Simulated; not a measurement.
Geometry optimisation, DFT PBEsol, scalar-relativistic, plane waves, PAW.

Input:

```yaml
crystal:
  lattice:
    - [11.518769, 0.0, 0.0]
    - [3.83959, 6.650365, 0.0]
    - [0.0, 0.0, 19.578765]
  atoms:
    - { symbol: H, position: [0.11111112, 0.16666666, 0.05107574] }
    - { symbol: H, position: [0.44444446, 0.16666666, 0.05107574] }
    - { symbol: H, position: [0.77777781, 0.16666666, 0.05107574] }
    - { symbol: H, position: [0.11111112, 0.66666663, 0.05107574] }
    - { symbol: H, position: [0.44444446, 0.66666663, 0.05107574] }
    - { symbol: H, position: [0.77777781, 0.66666663, 0.05107574] }
    - { symbol: Si, position: [0.11111112, 0.16666666, 0.12768936] }
    - { symbol: Si, position: [0.44444446, 0.16666666, 0.12768936] }
    - { symbol: Si, position: [0.77777781, 0.16666666, 0.12768936] }
    - { symbol: Si, position: [0.11111112, 0.66666663, 0.12768936] }
    - { symbol: Si, position: [0.44444446, 0.66666663, 0.12768936] }
    - { symbol: Si, position: [0.77777781, 0.66666663, 0.12768936] }
    - { symbol: Si, position: [-0.11111111, 0.33333332, 0.16772013] }
    - { symbol: Si, position: [0.22222223, 0.33333332, 0.16772013] }
    - { symbol: Si, position: [0.55555558, 0.33333332, 0.16772013] }
    - { symbol: Si, position: [-0.11111111, 0.83333329, 0.16772013] }
    - { symbol: Si, position: [0.22222223, 0.83333329, 0.16772013] }
    - { symbol: Si, position: [0.55555558, 0.83333329, 0.16772013] }
    - { symbol: Si, position: [-0.11111111, 0.33333332, 0.28781243] }
    - { symbol: Si, position: [0.22222223, 0.33333332, 0.28781243] }
    - { symbol: Si, position: [0.55555558, 0.33333332, 0.28781243] }
    - { symbol: Si, position: [-0.11111111, 0.83333329, 0.28781243] }
    - { symbol: Si, position: [0.22222223, 0.83333329, 0.28781243] }
    - { symbol: Si, position: [0.55555558, 0.83333329, 0.28781243] }
    - { symbol: Si, position: [0.0, 0.0, 0.3278432] }
    - { symbol: Si, position: [0.33333335, 0.0, 0.3278432] }
    - { symbol: Si, position: [0.66666669, 0.0, 0.3278432] }
    - { symbol: Si, position: [0.0, 0.49999997, 0.3278432] }
    - { symbol: Si, position: [0.33333335, 0.49999997, 0.3278432] }
    - { symbol: Si, position: [0.66666669, 0.49999997, 0.3278432] }
    - { symbol: Cl, position: [0.33333335, 0.0, 0.43816681] }
    - { symbol: Cl, position: [0.66666669, 0.0, 0.43816681] }
    - { symbol: Cl, position: [0.0, 0.49999997, 0.43816681] }
    - { symbol: Cl, position: [0.33333335, 0.49999997, 0.43816681] }
    - { symbol: Cl, position: [0.66666669, 0.49999997, 0.43816681] }
    - { symbol: C, position: [0.83333337, 0.49999997, 0.4790274], spin: 1.0 }
    - { symbol: F, position: [0.55555558, 0.83333329, 0.42233333] }
    - { symbol: F, position: [0.95356043, 0.45711544, 0.51186349] }
    - { symbol: F, position: [0.74167739, 0.68032873, 0.51186349] }
    - { symbol: F, position: [0.83333337, 0.49999997, 0.55717329] }
magnetization:
  spin_polarized: true
basis:
  ecutwfc: 420.0
kpoints:
  mp_grid: { grid: [1, 2, 1] }
hamiltonian:
  xc: pbesol
  pseudopotentials: { kind: paw, paw: { folder: soft_1 } }
scf:
  occupations: { method: gaussian, width: 0.05 }
  lower_state_search: "off"
relax:
  f_tol: 0.03
  max_steps: 60
  adjacent_minimum: "off"
  constraints: [{ sites: [0, 1, 2, 3, 4, 5, 6, 7, 8, 9, 10, 11] }]
```

Launched with:

```bash
$ dft run input.yaml --threads 4 --pin off --max-ram 10240MiB --backend cpu --events-out ev --progress --plain --runs-dir out
```

Question: Where does it end, and by what steps?

Answer: The run converged. The force dipped under the threshold on the way, but the program's further checks kept it going. Limits of this set-up: coarse k mesh, thin slab, slab without dipole correction, no dispersion correction for a molecule that may bind weakly, PAW files made for another functional. After 28 steps the energy has fallen by 19.661 eV; C36 moved furthest, 2.14 Å. The start is strongly strained (largest force component 17 eV/Å), so its close contacts needn't be bonds. Parted: Si18–Si24, Cl33–F38. Joined: Si24–F37.

```
step  energy less start (eV)  largest force component (eV/Å)  accepted
   0                  0.0000                          16.509       yes
   1                 -6.6377                           7.569       yes
   2                -11.0000                           8.049       yes
   3                -14.2698                           7.329       yes
   4                -16.5496                           4.691       yes
   5                -17.9530                           1.808       yes
   6                -18.6561                           0.656       yes
   7                -18.9771                           0.437       yes
   8                -19.2039                           0.441       yes
   9                -19.3263                           0.306       yes
  10                -19.4185                           0.218       yes
  11                -19.4708                           0.136       yes
  12                -19.5001                           0.247       yes
  13                -19.5184                           0.169       yes
  14                -19.5300                           0.190       yes
  15                -19.5346                           0.190       yes
  16                -19.5377                           0.189       yes
  17                -19.5397                           0.159       yes
  18                -19.5424                           0.090       yes
  19                -19.5701                           0.307       yes
  20                -19.5939                           0.372       yes
  21                -19.6000                           0.388       yes
  22                -19.6081                           0.229       yes
  23                -19.6556                           0.055       yes
  24                -19.6580                           0.043       yes
  25                -19.6595                           0.023       yes
  26                -19.6602                           0.030       yes
  27                -19.6606                           0.025       yes
  28                -19.6609                           0.025       yes
```

```xyz
40
Lattice="11.5188 0.0000 0.0000 3.8396 6.6504 0.0000 0.0000 0.0000 19.5788" Properties=species:S:1:pos:R:3
H 1.920 1.108 1.000
H 5.759 1.108 1.000
H 9.599 1.108 1.000
H 3.840 4.434 1.000
H 7.679 4.434 1.000
H 11.519 4.434 1.000
Si 1.920 1.108 2.500
Si 5.759 1.108 2.500
Si 9.599 1.108 2.500
Si 3.840 4.434 2.500
Si 7.679 4.434 2.500
Si 11.519 4.434 2.500
Si 0.011 2.199 3.250
Si 3.847 2.222 3.231
Si 7.673 2.227 3.247
Si 1.917 5.540 3.179
Si 5.760 5.530 3.164
Si 9.584 5.549 3.521
Si 0.004 2.448 5.605
Si 3.833 2.287 5.563
Si 7.681 2.291 5.595
Si 1.793 5.658 5.508
Si 5.733 5.578 5.486
Si 9.464 5.667 6.774
Si -0.055 0.153 5.839
Si 3.607 0.147 6.470
Si 7.663 0.125 6.510
Si 1.987 3.483 6.344
Si 5.749 3.380 6.334
Si 9.583 3.360 6.512
Cl 2.700 0.331 8.347
Cl 8.340 0.142 8.476
Cl 2.087 3.631 8.395
Cl 5.827 3.350 8.397
Cl 10.060 2.800 8.473
C 11.386 3.584 11.496
F 9.384 5.746 8.417
F 12.578 3.068 11.762
F 11.359 4.879 11.753
F 10.433 2.942 12.153
```

Whether the end is a true minimum wasn't checked by a vibrational analysis.

Time of the run: 8.3 min on 4 threads of Arm Neoverse V1, on a shared host, peak memory 3.4 GiB.
